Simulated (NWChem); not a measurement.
|  | SMILES | formula | geometry optimised at |
|---|---|---|---|
| A | CC(C)(Cl)Cl | C3H6Cl2 | PBE0/def2-SVP |
| B | FCBr | CH2BrF | PBE0/def2-SVP |
| C | ClC(Cl)(Br)Br | CBr2Cl2 | PBE0/def2-SVP |
| D | C[As](C)C | C3H9As | PBE0/def2-SVP |

Question: Rank by dipole moment, lowest first, as NWChem gives it at B3LYP/def2-SVPD.

Answer: C (0.14 D), D (0.95 D), B (1.73 D), A (2.35 D)
